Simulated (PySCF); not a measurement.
CN, charge -1, singlet, geometry from GFN2-xTB (a state made from the parent by changing its charge).

The PySCF input:
```python
from pyscf import gto, scf, mp

mol = gto.M(
    atom='''
C    -0.000000   -0.000000   -0.646241
N     0.000000    0.000000    0.553921
''',
    basis='cc-pvdz',
    charge=-1,
    spin=0,
    verbose=3,
)

mf = scf.RHF(mol)
mf.kernel()

pt = mp.MP2(mf, frozen=2)
pt.kernel()
print('E(MP2) = %.10f' % pt.e_tot)
```

Problem. Estimate the MP2 correlation energy that MP2/cc-pVDZ in PySCF returns for this input.

Solution. -0.2788 Eh

Problem. Give the SCF-reference HOMO energy at the level MP2/cc-pVDZ.

Solution. -4.11 eV

Problem. What is the computed SCF-reference HOMO-LUMO gap (MP2/cc-pVDZ)?

Solution. 17.68 eV. The LUMO of this anion is unbound, and cc-pVDZ has no diffuse functions, so the basis largely sets this gap; diffuse functions would lower it strongly.

Problem. Estimate the total energy that MP2/cc-pVDZ returns for this input.

Solution. -92.5743 Eh
